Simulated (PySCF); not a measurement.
Species: phenylboronic acid, C₆H₇BO₂.
Z-matrix (Å and degrees, PBE0-D3(BJ)/def2-SVP geometry), rows numbered from 1:
```
O 
B   1  1.3595
O   2  1.3656  1  118.05
C   2  1.5706  1  118.29  3  -179.80
C   4  1.4037  2  119.75  1     5.12
C   5  1.3926  4  121.15  2   179.78
C   6  1.3951  5  120.03  4     0.16
C   7  1.3944  6  119.81  5     0.01
C   8  1.3931  7  119.73  6    -0.12
H   1  0.9633  2  111.36  3     0.44
H   3  0.9608  2  113.47  1  -178.18
H   5  1.0927  4  118.74  2    -0.20
H   6  1.0929  5  120.03  4  -179.89
H   7  1.0929  6  120.15  5   179.94
H   8  1.0927  7  120.12  6   179.80
H   9  1.0961  4  120.36  2     0.53
```

Theory: PySCF, PBE0-D3(BJ)/def2-SVP geometry optimisation, gas phase.

Take the most abundant isotopes and a rigid rotor. The values belong to one conformer with, in the numbering `[OH:1][B:2]([OH:3])[c:4]1[cH:5][cH:6][cH:7][cH:8][cH:9]1`, H–O1–B2–O3 0°, O1–B2–O3–H -178°.

Question: What are A, B and C (MHz)?

Answer: Ia = 136.87, Ib = 448.83, Ic = 585.16 u·Å²; 505379 MHz·u·Å²/I gives A = 3692, B = 1126, C = 863.7 MHz.

Question: Classify the top.

Answer: An asymmetric top. Ray's parameter κ = (2B − A − C)/(A − C) = -0.815; −1 is the prolate and +1 the oblate limit.

Question: Is it planar, by Δ = Ic − Ia − Ib?

Answer: Not planar: Δ = Ic − Ia − Ib = -0.54 u·Å². For a rigid frame Δ = −2 Σ m c², so Σ m c² = 0.27 u·Å² lies off the ab plane: 0.04 from hydrogen and 0.23 from heavier atoms. The atom farthest from that plane is 0.14 Å away.

Question: Give the coordinates in the principal-axis frame, origin at the centre of mass.

Answer: The sense of each axis is arbitrary; atoms in the order of the calculation.
```json
{"atom": "O1", "mass (u)": "15.995", "a (Å)": "2.341", "b (Å)": "-1.196", "c (Å)": "-0.070"}
{"atom": "B2", "mass (u)": "11.009", "a (Å)": "1.708", "b (Å)": "0.005", "c (Å)": "-0.002"}
{"atom": "O3", "mass (u)": "15.995", "a (Å)": "2.475", "b (Å)": "1.133", "c (Å)": "0.068"}
{"atom": "C4", "mass (u)": "12.000", "a (Å)": "0.137", "b (Å)": "0.020", "c (Å)": "-0.003"}
{"atom": "C5", "mass (u)": "12.000", "a (Å)": "-0.571", "b (Å)": "-1.192", "c (Å)": "0.036"}
{"atom": "C6", "mass (u)": "12.000", "a (Å)": "-1.963", "b (Å)": "-1.213", "c (Å)": "0.041"}
{"atom": "C7", "mass (u)": "12.000", "a (Å)": "-2.680", "b (Å)": "-0.016", "c (Å)": "0.004"}
{"atom": "C8", "mass (u)": "12.000", "a (Å)": "-1.997", "b (Å)": "1.199", "c (Å)": "-0.039"}
{"atom": "C9", "mass (u)": "12.000", "a (Å)": "-0.604", "b (Å)": "1.210", "c (Å)": "-0.041"}
{"atom": "H10", "mass (u)": "1.008", "a (Å)": "3.298", "b (Å)": "-1.089", "c (Å)": "-0.053"}
{"atom": "H11", "mass (u)": "1.008", "a (Å)": "1.961", "b (Å)": "1.941", "c (Å)": "0.141"}
{"atom": "H12", "mass (u)": "1.008", "a (Å)": "-0.008", "b (Å)": "-2.128", "c (Å)": "0.063"}
{"atom": "H13", "mass (u)": "1.008", "a (Å)": "-2.496", "b (Å)": "-2.166", "c (Å)": "0.073"}
{"atom": "H14", "mass (u)": "1.008", "a (Å)": "-3.772", "b (Å)": "-0.030", "c (Å)": "0.006"}
{"atom": "H15", "mass (u)": "1.008", "a (Å)": "-2.553", "b (Å)": "2.139", "c (Å)": "-0.071"}
{"atom": "H16", "mass (u)": "1.008", "a (Å)": "-0.094", "b (Å)": "2.179", "c (Å)": "-0.081"}
```

Question: Which lines would a microwave search look for?

Answer: The dipole components are |μa| = 0.24 D, |μb| = 1.18 D, |μc| = 0.14 D. The squared components, which scale the intensities, stand as 0.04 : 1.00 : 0.01 (a : b : c). Some lines, for components of 0.1 D or more:

```json
{"type": "a", "branch": "Q", "J(Ka,Kc)": "3(1,2) ← 3(1,3)", "MHz": "1573", "lower level (cm⁻¹)": "0.462"}
{"type": "b", "branch": "Q", "J(Ka,Kc)": "2(1,1) ← 2(0,2)", "MHz": "3110", "lower level (cm⁻¹)": "0.198"}
{"type": "b", "branch": "Q", "J(Ka,Kc)": "3(1,2) ← 3(0,3)", "MHz": "3567", "lower level (cm⁻¹)": "0.395"}
{"type": "b", "branch": "R", "J(Ka,Kc)": "3(0,3) ← 2(1,2)", "MHz": "3570", "lower level (cm⁻¹)": "0.276"}
{"type": "a", "branch": "R", "J(Ka,Kc)": "3(1,2) ← 2(1,1)", "MHz": "6350", "lower level (cm⁻¹)": "0.302"}
{"type": "a", "branch": "R", "J(Ka,Kc)": "4(2,2) ← 3(2,1)", "MHz": "8129", "lower level (cm⁻¹)": "0.761"}
{"type": "b", "branch": "Q", "J(Ka,Kc)": "3(2,2) ← 3(1,3)", "MHz": "8891", "lower level (cm⁻¹)": "0.462"}
{"type": "c", "branch": "R", "J(Ka,Kc)": "5(2,4) ← 4(1,4)", "MHz": "19342", "lower level (cm⁻¹)": "0.708"}
{"type": "b", "branch": "R", "J(Ka,Kc)": "3(3,1) ← 2(2,0)", "MHz": "19449", "lower level (cm⁻¹)": "0.560"}
{"type": "b", "branch": "R", "J(Ka,Kc)": "4(3,2) ← 3(2,1)", "MHz": "21398", "lower level (cm⁻¹)": "0.761"}
{"type": "b", "branch": "R", "J(Ka,Kc)": "4(3,1) ← 3(2,2)", "MHz": "21499", "lower level (cm⁻¹)": "0.758"}
{"type": "c", "branch": "R", "J(Ka,Kc)": "4(4,1) ← 3(3,1)", "MHz": "26844", "lower level (cm⁻¹)": "1.208"}
{"type": "b", "branch": "R", "J(Ka,Kc)": "5(4,2) ← 4(3,1)", "MHz": "28835", "lower level (cm⁻¹)": "1.475"}
{"type": "b", "branch": "R", "J(Ka,Kc)": "5(5,1) ← 4(4,0)", "MHz": "34229", "lower level (cm⁻¹)": "2.104"}
```

Whether it is a minimum is left open (no frequencies). These are rigid-rotor constants of the computed structure; measured ground-state constants (B0) also hold zero-point vibration. Quadrupole hyperfine structure (11B) is left out.

Time and hardware: the PBE0-D3(BJ)/def2-SVP geometry optimisation behind this (16 atoms in its input) needed 58 s (wall time) on one thread of Arm Neoverse V2, with a peak memory of 0.76 GiB. The host was shared, so the time is rough.
